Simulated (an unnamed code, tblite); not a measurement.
Cost and result up the ladder for fac-MnBr3(THF)3 (C12H24Br3MnO3) (43 atoms). The state is a quintet with charge 0. Geometry: r2SCAN-D4/def2-SVP.

```xyz
43

Mn    0.589    0.980   -1.225
Br    2.231    2.624   -0.717
O    -0.764   -0.587   -1.442
C    -0.394   -1.925   -1.008
C    -1.411   -2.828   -1.680
C    -1.573   -2.138   -3.033
C    -1.588   -0.667   -2.655
H    -0.414   -1.935    0.091
H     0.631   -2.129   -1.361
H    -1.053   -3.866   -1.753
H    -2.363   -2.828   -1.121
H    -0.698   -2.345   -3.671
H    -2.483   -2.434   -3.576
H    -1.146   -0.004   -3.410
H    -2.589   -0.295   -2.384
Br    1.805   -0.047   -3.141
O    -0.656    1.333    0.731
C    -1.982    0.775    0.823
C    -2.687    1.600    1.887
C    -2.093    2.983    1.626
C    -0.637    2.653    1.338
H    -1.890   -0.296    1.070
H    -2.477    0.879   -0.158
H    -3.783    1.562    1.787
H    -2.421    1.245    2.898
H    -2.553    3.430    0.729
H    -2.208    3.684    2.467
H    -0.155    3.348    0.637
H    -0.032    2.593    2.262
Br   -1.017    2.615   -2.150
O     1.685   -0.337    0.250
C     1.565   -0.156    1.680
C     2.733   -0.926    2.271
C     3.816   -0.663    1.227
C     3.039   -0.773   -0.075
H     0.572   -0.514    1.990
H     1.638    0.923    1.905
H     2.994   -0.576    3.281
H     2.500   -2.003    2.328
H     4.213    0.360    1.340
H     4.659   -1.369    1.271
H     3.421   -0.135   -0.883
H     2.976   -1.812   -0.445
```

The unnamed code on 2 threads of AMD EPYC 7R13 on a shared host and a share (18 GiB) of an NVIDIA H100 80GB HBM3; xTB runs through tblite. Times are rough, summed over both states, and most runs start from the orbitals of an earlier one. No level here is sound enough to serve as a yardstick. The other state is a quartet, and no other spin of it was run.

The xTB rows come from tblite. Single mean-field runs in def2-TZVP are fitted with def2-universal-jkfit.

Run but left out: HF/def2-TZVP (quintet: ⟨S²⟩ 6.85, where a pure state has 6.00); r2SCAN-D4/def2-TZVP, PBE0-D4/def2-TZVP (charge +1 quartet: ⟨S²⟩ 4.28 to 4.64, where a pure state has 3.75).

Raw xTB energies of ions are shifted by several eV, and xTB has no spin-polarisation term.

```csv
level,functions,vertical IE (eV),remarks
revPBE-D4/def2-TZVP,798,7.02,spin-contaminated (⟨S²⟩ 4.05) (+1 quartet)
GFN1-xTB,144,11.43,–
PBE-D4/def2-TZVP (with forces),798,6.97,spin-contaminated (⟨S²⟩ 4.03) (+1 quartet)
LDA (SPW92)/def2-TZVP,798,7.06,spin-contaminated (⟨S²⟩ 4.01) (+1 quartet)
GFN2-xTB,120,11.10,–
```

Q: Estimate how long each takes.

A: LDA (SPW92)/def2-TZVP 15 s; revPBE-D4/def2-TZVP 18 s; PBE-D4/def2-TZVP (with forces) 26 s. On shared hardware such times vary by a factor of up to 3.
